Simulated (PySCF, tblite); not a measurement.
Isomers of C5H11NSi2, one GFN2-xTB conformer each. Single-point energies are computed at PBE0/pcSseg-1 (PySCF, gas phase, no added dispersion term), electronic only.

Question: Rank them by PBE0/pcSseg-1 energy, lowest first (kcal/mol).
A. `[SiH3:1][CH2:2][c:3]1[cH:4][cH:5][n:6]([SiH3:7])[cH:8]1` with Si1–C2–C3–C4 -83°
B. `[H]/[N:1]=[C:2](\[CH2:3][SiH3:4])[CH2:5][C:6]#[C:7][SiH3:8]` with N1–C2–C3–Si4 -92°, N1–C2–C5–C6 -122°

Answer: A (0.0), B (51.4).

As drawn, the lower has an aromatic ring, which the higher lacks; the higher has a C≡C bond, a C=N bond and an N–H bond, which the lower lacks. GFN2-xTB itself gives, in the same order: 0.0, 70.2. Both levels put the same isomer lowest.

Q: Which frontier levels, dipoles and rotational constants go with these structures?

A: 
```
                     SMILES  HOMO (eV, PBE0/pcSseg-1)  LUMO (eV)  dipole (D)       A, B, C (MHz)
     [SiH3]Cc1ccn([SiH3])c1                     -6.04       0.31        1.63  3712, 650.7, 609.1
[H]/N=C(\C[SiH3])CC#C[SiH3]                     -7.36      -0.36        2.11  2402, 544.7, 484.5
```

Q: What happens when harmonic zero-point energies from GFN2-xTB frequencies are added?

A: 
```json
{"SMILES": "[SiH3]Cc1ccn([SiH3])c1", "ZPE (kcal/mol)": "85.2", "electronic (kcal/mol)": "0.0", "with ZPE (kcal/mol)": "0.0"}
{"SMILES": "[H]/N=C(\\C[SiH3])CC#C[SiH3]", "ZPE (kcal/mol)": "83.3", "electronic (kcal/mol)": "51.4", "with ZPE (kcal/mol)": "49.5"}
```

The zero-point energies span 1.9 kcal/mol. The order is unchanged.

Wall times with 19 atoms in the input: PBE0/pcSseg-1 NMR shielding in PySCF (2 runs), 35 to 42 s each. They ran on one thread of Arm Neoverse V2. The hosts were shared, so the times are rough.
